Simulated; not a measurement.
The lawrencium ion Lr17+, 86 electrons, occupied as [Hg] 5f5 6d1 (not the ground configuration). Method: Dirac Kohn-Sham, PBE, spin-unpolarised, spherical densities, finite nucleus; open shells fill j = l - 1/2 first; Fermi nuclear charge, rms radius 5.95 fm (estimated from 0.836 A^(1/3) + 0.57 fm); computed with a radial shooting solver on a logarithmic mesh with Libxc functionals.

Unscreened Slater integrals over Kohn-Sham orbitals (cm^-1). Large and small components are both included. Empty in this configuration: 5f7/2.

integral,value
"F0(6d3/2,6d3/2)",152650
"F2(6d3/2,6d3/2)",82992
"F0(6d3/2,5f5/2)",180070
"F2(6d3/2,5f5/2)",69593
"G1(6d3/2,5f5/2)",23792
"G3(6d3/2,5f5/2)",23469
"F0(6d3/2,6s1/2)",168490
"G2(6d3/2,6s1/2)",63665
"F0(6d3/2,5d5/2)",184610
"F2(6d3/2,5d5/2)",63740
"G2(6d3/2,5d5/2)",17162
"G4(6d3/2,5d5/2)",15490
"F0(6d3/2,5f7/2)",179530
"F2(6d3/2,5f7/2)",70250
"G3(6d3/2,5f7/2)",24156
"G5(6d3/2,5f7/2)",20316
"F0(5f5/2,5f5/2)",256430
"F2(5f5/2,5f5/2)",133290
"F4(5f5/2,5f5/2)",90049
"F0(5f5/2,6s1/2)",216410
"G3(5f5/2,6s1/2)",53483
"F0(5f5/2,5d5/2)",271530
"F2(5f5/2,5d5/2)",140570
"F4(5f5/2,5d5/2)",95087
"G1(5f5/2,5d5/2)",174500
"G3(5f5/2,5d5/2)",110940
"G5(5f5/2,5d5/2)",80453
"F0(5f5/2,5f7/2)",254630
"F2(5f5/2,5f7/2)",132410
"F4(5f5/2,5f7/2)",89461
"G2(5f5/2,5f7/2)",132090
"G4(5f5/2,5f7/2)",89275
"G6(5f5/2,5f7/2)",66838
"F0(6s1/2,6s1/2)",195560
"F0(6s1/2,5d5/2)",224110
"G2(6s1/2,5d5/2)",41788
"F0(6s1/2,5f7/2)",215500
"G3(6s1/2,5f7/2)",55048
"F0(5d5/2,5d5/2)",290320
"F2(5d5/2,5d5/2)",154050
"F4(5d5/2,5d5/2)",105990
"F0(5d5/2,5f7/2)",269340
"F2(5d5/2,5f7/2)",139090
"F4(5d5/2,5f7/2)",93948
"G1(5d5/2,5f7/2)",172580
"G3(5d5/2,5f7/2)",109590
"G5(5d5/2,5f7/2)",79456
"F0(5f7/2,5f7/2)",252880
"F2(5f7/2,5f7/2)",131620
"F4(5f7/2,5f7/2)",88954
"F6(5f7/2,5f7/2)",66602

Time and hardware: the run behind this took 0.19 s (wall time) on one thread (processor not recorded).
